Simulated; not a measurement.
Np65+, configuration [Ar] 3d10.

All-electron calculation, non-relativistic Kohn-Sham, LB94 model potential, spin-polarised, spherical densities, point nucleus; relativity is left out, which matters for an element this heavy. Program: a radial shooting solver on a logarithmic mesh with Libxc functionals.

Energy parts (hartree):
| part | energy |
|---|---|
| kinetic | 22629.9069 |
| electron-nucleus | -48365.2465 |
| Hartree | 3397.3788 |
(The LB94 potential has no energy functional, so no total or exchange-correlation energy is given.)

Orbitals (lengths in bohr, moments of r in powers of bohr; r(max) is where P^2 peaks):
orbital  occ.  eigenvalue (hartree)       <r^4>      <r>   r(max)  <1/r>
1s          2             -3936.079   3.124e-07  0.01625  0.01079  92.49
2s          2             -806.6407  0.00004809  0.06776  0.05828  22.01
2p          6             -786.5989  0.00002969  0.05709  0.04507  22.06
3s          2             -306.2544    0.001391   0.1650   0.1556  8.882
3p          6             -296.7553    0.001190   0.1560   0.1455  8.850
3d         10             -279.4512   0.0007360   0.1347   0.1128  8.784

The highest occupied level is 3d at -7604.3 eV. The electron density at the nucleus is 5.775e+05 e/bohr^3. Summed over all electrons, <r^2> = 0.4748 bohr^2, which gives a Langevin (diamagnetic) susceptibility term of -0.376 x 10^-6 cm^3/mol. The density falls to 0.001 e/bohr^3 at r = 0.52 bohr.

The run behind this took 0.2 s of wall time on one thread (processor not recorded).
